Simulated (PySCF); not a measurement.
Predicted microwave data (PySCF, PBE0-D3(BJ)/def2-SVP geometry optimisation, gas phase) for one isomer of C4H7B:

```
Rotational constants : A = 28382, B = 2299, C = 2127 MHz
Dipole components    : |μa| = 2.35 D, |μb| = 0.23 D, |μc| = 0.00 D
Inertial defect      : -0.01 u·Å²
κ                    : -0.99
```

Question: Which structure is it? (One computed conformer of each.)
A. `CBC#CC`
B. `[BH2:1]/[CH:2]=[CH:3]/[CH:4]=[CH2:5]` with C2–C3–C4–C5 -179°
C. `[BH2:1][C@H:2]1[CH:3]=[CH:4][CH2:5]1` with H–B1–C2–C3 38° and -148°
D. `[BH2:1][C@H:2]1[C@H:3]2[CH2:4][C@@H:5]12` with H–B1–C2–C3 147° and -34°

Answer: B. It is B/C=C/C=C, a near-prolate asymmetric top. The candidates at the same level (rigid rotor, commonest isotopes):

```csv
SMILES,A (MHz),B (MHz),C (MHz),μa (D),μb (D),μc (D),Δ (u·Å²),point group,rotor
B/C=C/C=C,28382,2299,2127,2.35,0.23,0.00,-0.01,–,near-prolate asymmetric top
B[C@H]1C=CC1,10881,4719,3636,0.46,0.13,0.39,-14.55,–,asymmetric top
CBC#CC,25876,1913,1821,1.39,0.82,0.01,-6.25,near Cs,near-prolate asymmetric top
B[C@H]1[C@H]2C[C@@H]12,10839,4835,4304,1.33,0.97,0.00,-33.73,Cs,asymmetric top
```

`B[C@H]1[C@H]2C[C@@H]12` has B 110 % too high; `CBC#CC` has B 17 % too low; `B[C@H]1C=CC1` has B 105 % too high. No structure here is proved a minimum.

Cost: 4 timed runs behind this (PBE0-D3(BJ)/def2-SVP geometry optimisation; inputs of 12 atoms) took 21 to 48 s of wall time each, on one thread of various Arm Neoverse processors (where recorded). Some hosts were shared with other jobs, which can slow a run.
